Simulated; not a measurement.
Exchange-correlation energy per electron (eV) across the periodic table, neutral atoms in their NIST ground configurations, period by period with the f blocks last; some elements are not shown. Method: scalar-relativistic Kohn-Sham, PBE, spin-unpolarised, spherical densities, finite nucleus; Fermi nuclear charge, rms radius of each element as measured or else 0.836 A^(1/3) + 0.57 fm; computed with a radial shooting solver on a logarithmic mesh with Libxc functionals.

He -14.23
Li -16.21  Be -18.50  B -20.68  C -23.03  N -25.53  O -28.15  F -30.88  Ne -33.72
Mg -37.05  Al -38.58  Si -40.13  P -41.71  S -43.31  Cl -44.93  Ar -46.58
K -47.77  Ca -48.95  Sc -50.37  Ti -51.85  V -53.37  Cr -55.11  Mn -56.51  Fe -58.13  Co -59.78  Ni -61.45  Cu -63.37  Zn -64.86  Ga -66.24  Ge -67.60  As -68.94  Se -70.27  Br -71.60  Kr -72.92
Rb -74.03  Sr -75.13  Zr -77.48  Nb -78.76  Mo -79.99  Tc -81.13  Ru -82.48  Rh -83.75  Pd -85.13  Ag -86.31  Cd -87.47  In -88.57  Sn -89.67  Sb -90.76  Te -91.85  I -92.93  Xe -94.02
Cs -94.99  Ba -95.95  Lu -115.0  Hf -116.2  Ta -117.4  W -118.6  Re -119.9  Os -121.1  Ir -122.3  Pt -123.5  Au -124.8  Hg -125.9  Tl -127.1  Pb -128.2  Bi -129.3  Po -130.5  At -131.6  Rn -132.7
Fr -133.8  Ra -134.9  Lr -153.7  Rf -155.0  Db -156.3  Sg -157.7  Bh -159.0  Hs -160.3
La -96.95  Ce -98.14  Pr -99.50  Nd -100.7  Pm -102.0  Sm -103.2  Eu -104.5  Gd -105.7  Tb -107.1  Dy -108.4  Ho -109.8  Er -111.1  Tm -112.4  Yb -113.8
Ac -135.9  Th -137.0  Pa -138.3  U -139.5  Np -140.7  Pu -142.0  Am -143.3  Cm -144.5  Bk -145.8  Cf -147.1  Es -148.4  Fm -149.8  Md -151.1  No -152.5

Cost: 105 timed runs behind this took 0.03 to 2.7 s of wall time each (median 0.12 s), on one thread (processor not recorded).
